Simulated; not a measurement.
The numbers below are computed, except where a source is named.
All-electron atom: Bi0.5+ in [Hg] 6p(up 1.5, down 1) (fractional occupations, a model configuration).

Level of theory: scalar-relativistic Kohn-Sham, r2SCAN, spin-polarised, spherical densities, finite nucleus; meta-GGA in the generalised Kohn-Sham scheme; Fermi nuclear charge, rms radius 5.5211 fm (a radial shooting solver on a logarithmic mesh with Libxc functionals).

Energy parts (eV):
part                       energy
total                  -585771.01
kinetic                 663958.67
electron-nucleus      -1463500.54
Hartree                 224519.57
exchange-correlation    -10748.71

Orbitals (lengths in bohr, moments of r in powers of bohr):
| orbital | occ. | eigenvalue (eV) | <r^2> |
|---|---|---|---|
| 1s up | 1 | -90731.65 | 0.0003464 |
| 1s down | 1 | -90731.64 | 0.0003464 |
| 2s up | 1 | -16336.63 | 0.005244 |
| 2s down | 1 | -16336.63 | 0.005244 |
| 2p up | 3 | -13976.62 | 0.004487 |
| 2p down | 3 | -13976.61 | 0.004487 |
| 3s up | 1 | -3958.732 | 0.03365 |
| 3s down | 1 | -3958.729 | 0.03365 |
| 3p up | 3 | -3281.615 | 0.03498 |
| 3p down | 3 | -3281.611 | 0.03498 |
| 3d up | 5 | -2599.082 | 0.02904 |
| 3d down | 5 | -2599.078 | 0.02904 |
| 4s up | 1 | -918.9654 | 0.1603 |
| 4s down | 1 | -918.9568 | 0.1603 |
| 4p up | 3 | -696.1745 | 0.1837 |
| 4p down | 3 | -696.1658 | 0.1837 |
| 4d up | 5 | -439.9057 | 0.2057 |
| 4d down | 5 | -439.8956 | 0.2057 |
| 5s up | 1 | -164.6813 | 0.7785 |
| 5s down | 1 | -164.6534 | 0.7787 |
| 4f up | 7 | -158.2667 | 0.2323 |
| 4f down | 7 | -158.2547 | 0.2322 |
| 5p up | 3 | -102.2091 | 1.016 |
| 5p down | 3 | -102.1937 | 1.016 |
| 5d up | 5 | -31.7899 | 1.763 |
| 5d down | 5 | -31.7439 | 1.754 |
| 6s up | 1 | -18.8091 | 5.333 |
| 6s down | 1 | -18.3848 | 5.271 |
| 6p up | 1.5 | -8.2061 | 9.488 |
| 6p down | 1 | -7.7171 | 9.623 |

The highest occupied level is 6p down at -7.717 eV. Spin moment in Bohr magnetons: 0.5. The density falls to 0.001 e/bohr^3 at r = 4.55 bohr.

Run time: the run behind this needed 0.24 s on one thread of Arm Neoverse V2. The host was shared with other jobs.
